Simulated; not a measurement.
Gas-phase electronic energies from the program, PBE0-D4/def2-TZVP geometries. CBS: MP2 limit from def2 TZ/QZ plus the TZ coupled-cluster correction, frozen cores. Functionals use def2-TZVPP. B3LYP here is the variant with VWN-RPA as its local correlation; programs differ in this. For Ga, Se outer-core shells are correlated without core-valence functions, which leaves a few kJ/mol of doubt a bond. Scalar relativity is left out up to krypton. One conformer a species, not always the lowest.

`NC[NH][GaH][Cl]` + `C[SeH]` → `C[Se][GaH][Cl]` + `NCN`  (ligand exchange at a Ga–N bond)

Question: Is it downhill or uphill in electronic energy at CCSD(T)/CBS, and by how much? (An estimate is asked.)

Answer: Computed: Downhill: ΔE = -13.2 kcal/mol.

Question: What do these levels give: r2SCAN-D4, PBE, r2SCAN, B3LYP, HF/def2-TZVPP, SCS-MP2/def2-TZVPP, CCSD/def2-TZVPP, CCSD(T)/def2-TZVPP, HF/def2-QZVPP, SCS-MP2/def2-QZVPP, HF/CBS(def2), CCSD/CBS(def2)? (Estimate.)

Answer: Computed: r2SCAN-D4 -14.0, PBE -14.2, r2SCAN -14.0, B3LYP -13.3, HF/def2-TZVPP -14.0, SCS-MP2/def2-TZVPP -12.1, CCSD/def2-TZVPP -12.3, CCSD(T)/def2-TZVPP -12.4, HF/def2-QZVPP -13.6, SCS-MP2/def2-QZVPP -12.4, HF/CBS(def2) -13.5, CCSD/CBS(def2) -13.2 kcal/mol.

Largest T1 diagnostic among the species: 0.013.

In def2-TZVPP, CCSD(T) changes the Hartree–Fock value by +1.6 kcal/mol (the triples alone add −0.0 kcal/mol) and MP2 changes it by +1.2 kcal/mol.

Wall times of runs on species here (6 to 11 atoms): PBE0-D4/def2-TZVPP single point (4 runs), 1.5 to 6 s each on 2 to 4 threads; PBE0-D4/def2-TZVP vibrational analysis (3 runs), 43 s to 2.1 min each on 2 threads, plus one NVIDIA H100 GPU for one of the runs. They ran on various AMD EPYC and Arm Neoverse processors (where recorded). Some hosts and some GPUs were shared with other jobs. The program was a development build.
